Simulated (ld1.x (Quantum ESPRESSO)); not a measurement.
PBEsol RRKJ dataset for potassium (K), scalar-relativistic all-electron reference.

| Quantity | Value |
| --- | --- |
| Element | potassium |
| Generator | ld1.x (Quantum ESPRESSO) 7.5 |
| Type | norm-conserving RRKJ (Kleinman–Bylander form) |
| Functional | PBEsol |
| Relativity | scalar-relativistic |
| Frozen core | [Ne] 3s2 |
| Valence charge | 7 |
| Reference configuration | 3p6 3d1 4s0 4p0 |
| Partial waves | 3p (bound): rc 2.10 bohr; 3d (bound): rc 4.20 bohr; 4s (bound, empty): rc 2.60 bohr |
| Local potential | the s channel |
| Core correction | Bessel-smoothed model core inside 1.45 bohr |
| rho0 | 0.02 |

What the tests gave:

```json
{
  "Cutoffs needed": "25 Ry and 30 Ry (the cutoffs (Ry, on a coarse ladder) from which the occupation-weighted sum of valence levels, in a spherical-Bessel basis at the reference potential, stays within 10 and 1 mRy of its value at 400 Ry)",
  "Ghost test": "no extra level below or beside the all-electron valence levels (p, d, s, f tested) (spherical-Bessel basis up to 400 Ry, 20 bohr box)",
  "Largest excitation error": "-118 meV (all-electron minus pseudo) for 3p6 3d0 4s0 4p1, out of 6 test configurations"
}
```

Generation and tests took about 2.6 s on one core of a shared server CPU.
